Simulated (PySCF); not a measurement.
# Structure elucidation problem

Molecular formula: C₈H₁₅P. Simulated spectra:

1H NMR (500 MHz, computed): δ 6.38 (m, 1H), 5.95 (m, 1H), 5.64 (m, 1H), 2.96 (m, 2H), 2.06 (m, 2H), 1.91 (m, 1H), 1.75 (m, 2H), 1.45 (m, 2H), 1.10 (m, 1H), -0.42 (m, 2H).

13C{1H} NMR (computed): δ 153.3 (CH), 128.5 (CH2), 33.2 (CH2), 27.9 (CH2, 2C), 24.9 (CH2, 2C), -3.8 (CH2).

- σ from GIAO-PBE0/pcSseg-1
- structure optimised with GFN2-xTB
- code: PySCF 2.14
- averaged over atoms made equivalent by symmetry, fast rotation or ring inversion, isolated molecule, no relativistic terms, one conformer

δ = σ(ref) − σ, references computed at the same level: TMS for 1H (31.72 ppm), 13C (186.93 ppm).

Question: Choose the structure that fits.
A. C=CP1(=C)CCCCC1
B. C/C=C/P=C\C(C)(C)C
C. CC1CP(C2CCC2)C1

Answer: A. 

6 carbon signals for 8 carbons: some carbons are equivalent by symmetry or fast rotation. Carbon types of the structure: 1 × CH, 7 × CH2, which accounts for all hydrogens. δC 153.3: alkene CH; an sp2 carbon of a C=C bond. δC 128.5: terminal =CH2 carbon; the olefinic region. δC 33.2, 24.9: sp3 CH2 in a ring; saturated and bonded to C and H only. δH 6.38: hydrogen on an alkene CH; a vinylic proton, deshielded by the sp2 carbon and the C=C anisotropy. δH 5.95, 5.64: hydrogen on a terminal =CH2 carbon; a vinylic proton, deshielded by the sp2 carbon and the C=C anisotropy.

The others: C/C=C/P=C\C(C)(C)C would give 5 signals for carbon-bound and other non-exchanging H, not 10; CC1CP(C2CCC2)C1 would give 9 signals for carbon-bound and other non-exchanging H, not 10.

Splittings by 31P in the carbon and heteronuclear signals aren't shown, as no couplings were computed. Shifts are as computed. Against solution values, carbons near 30 ppm lie about +3 ppm off and those near 130 ppm about +5 ppm. Of 1211 compounds with measured shifts, 218 miss one by over three times the rms of a fit or turn the order of signals round; such compounds aren't used in these exercises. No couplings were computed; multiplicities are counted from neighbouring protons, with m where these are inequivalent, close in shift, in a saturated or five-membered ring or joined by F or P, and br s for small geminal =CH2 splittings.

Timing: 3 timed runs behind this (PBE0/pcSseg-1 NMR shielding; inputs of 24 atoms) took 62 s to 2.2 min of wall time each, on one thread of Arm Neoverse V2 (where recorded). Some hosts were shared with other jobs.
